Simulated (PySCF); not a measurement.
Bonds: Mo1-N2, Mo1-C15, Mo1-C17, Mo1-C19, Mo1-C21, Mo1-C23, N2-C3, N2-C4, N2-C5, C15-O16, C17-O18, C19-O20, C21-O22, C23-O24. C3 carries H6, H7, H8; C4 carries H9, H10, H11; C5 carries H12, H13, H14.

Theory: PBE0-D3(BJ)/def2-SVP structure, PBE0/pcSseg-1 (def2-TZVP on Mo) with gauge-including orbitals, in PySCF 2.14.0 with density-fitted response routines (rapidly exchanging positions averaged, no solvent, one computed conformer, scalar relativity only through the core potential).

References, each an isolated molecule treated in the same way: ¹³C and ¹H against TMS; ¹⁵N against NH3; ¹⁷O against H2O.

```json
{"atoms": "O18/O20/O22/O24", "nucleus": "¹⁷O", "count": "4", "δ (ppm)": "?"}
{"atoms": "O16", "nucleus": "¹⁷O", "count": "1", "δ (ppm)": "430.8"}
{"atoms": "C17/C19/C21/C23", "nucleus": "¹³C", "count": "4", "δ (ppm)": "216.1"}
{"atoms": "H6/H7/H8/H9/H10/H11/H12/H13/H14", "nucleus": "¹H", "count": "9", "δ (ppm)": "2.43"}
{"atoms": "C3/C4/C5", "nucleus": "¹³C", "count": "3", "δ (ppm)": "59.1"}
{"atoms": "C15", "nucleus": "¹³C", "count": "1", "δ (ppm)": "?"}
{"atoms": "N2", "nucleus": "¹⁵N", "count": "1", "δ (ppm)": "36.7"}
```

Problem. Estimate the values marked ?.

Solution. 
- C15: 226.4 ppm, carbon bonded to Mo, O
- O18/O20/O22/O24: 415.1 ppm, oxygen bonded to C

Mo is described by an effective core potential, so it has no shielding of its own here; spin–orbit effects on the atoms bonded to it, which can be large, are absent, and the values of these neighbours are rough. Shifts are as computed, not scaled to solution data. Of 1328 compounds with measured shifts, 309 miss one by over three times the rms of a fit or turn the order of signals round; such compounds aren't used in these exercises. Signals without a measured value on file couldn't be tested in this way. Unscaled 17O shifts of doubly bonded oxygen tend to come out too high, by tens of ppm or more. Experimental scales use liquid or dissolved standards, which lie at an offset from isolated NH3 (liquid NH3: subtract about 20 ppm) and H2O (liquid H2O: subtract about 36 ppm).

The PBE0/pcSseg-1 Mo:def2-TZVP NMR shielding run behind this (24 atoms in its input) took 97 s of wall time on 2 threads of AMD EPYC 7R43, with a peak memory of 2.5 GiB. The host was shared with other jobs, which can slow a run.
